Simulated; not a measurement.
Several settings on one geometry of methyldiphenylsulfonium nonaflate, `C[S+](c1ccccc1)c1ccccc1.O=S(=O)([O-])C(F)(F)C(F)(F)C(F)(F)C(F)(F)F` (that of the charge 0 singlet, r2SCAN-D4/def2-SVP). The program on 2 threads of AMD EPYC 7R13 on a shared host and a share (18 GiB) of an NVIDIA H100 80GB HBM3; times are rough.

```xyz
44

C    -0.655   -1.568    2.143
S     0.024   -0.195    1.178
C    -1.398    0.850    0.915
C    -2.342    1.159    1.904
C    -3.442    1.945    1.558
C    -3.597    2.399    0.242
C    -2.657    2.067   -0.737
C    -1.548    1.283   -0.408
C     1.035    0.640    2.415
C     0.704    1.845    3.040
C     1.620    2.408    3.935
C     2.839    1.773    4.192
C     3.162    0.578    3.539
C     2.268    0.008    2.631
H    -1.077   -1.204    3.089
H     0.191   -2.253    2.288
H    -1.391   -2.039    1.479
H    -2.226    0.798    2.929
H    -4.187    2.196    2.318
H    -4.466    3.008   -0.022
H    -2.788    2.405   -1.769
H    -0.819    0.981   -1.165
H    -0.241    2.351    2.828
H     1.376    3.352    4.430
H     3.548    2.221    4.894
H     4.124    0.092    3.721
H     2.516   -0.906    2.078
O     0.910   -3.837   -1.516
S     0.805   -2.533   -0.862
O    -0.569   -1.952   -0.760
O     1.610   -2.347    0.381
C     1.649   -1.346   -2.038
F     1.411   -0.068   -1.633
F     2.977   -1.552   -1.983
C     1.260   -1.445   -3.533
F     1.721   -2.601   -4.028
F     1.894   -0.422   -4.169
C    -0.244   -1.331   -3.879
F    -0.869   -2.468   -3.560
F    -0.798   -0.297   -3.202
C    -0.511   -1.058   -5.384
F    -1.811   -1.242   -5.625
F    -0.199    0.196   -5.704
F     0.189   -1.892   -6.151
```

Totals from different functionals, basis sets or treatments of relativity can't be compared as stabilities.

Correlated methods freeze 39 core orbitals.

The spins typed aren't always the lowest for that charge.

(1) Give the basis size and estimate the energy, ⟨S²⟩ and time of these runs.

| run | method | charge | state | further keys |
| --- | --- | --- | --- | --- |
| 1 | UKS PBE-QIDH/STO-3G | -1 | doublet | scf: {omitted_lower_state_checks: [starts]}; forces asked |
| 2 | RKS PBE-D3(BJ)-ATM/def2-SVP | 0 | singlet | fitting: {mean_field: def2-universal-jkfit}; pseudopotentials: {relativity: none}; scf: {omitted_lower_state_checks: [starts]}; forces asked |
| 3 | RKS revPBE-D3(BJ)-ATM/cc-pVDZ | 0 | singlet | fitting: {mean_field: def2-universal-jkfit}; scf: {omitted_lower_state_checks: [starts]} |

## Answers

(1) 
```csv
run,functions,energy (Eh),⟨S²⟩,wall time
1,176,-2538.9842,0.99,23 s
2,507,-2572.4292,–,5.5 s
3,507,-2575.6886,–,3.9 s
```

The highest occupied level of an anion often lies above zero with these methods, and sets without diffuse functions describe the outer electron poorly. At UKS PBE-QIDH/STO-3G the charge -1 doublet is spin-contaminated (final ⟨S²⟩ up to 0.99, 0.75 for a pure state).
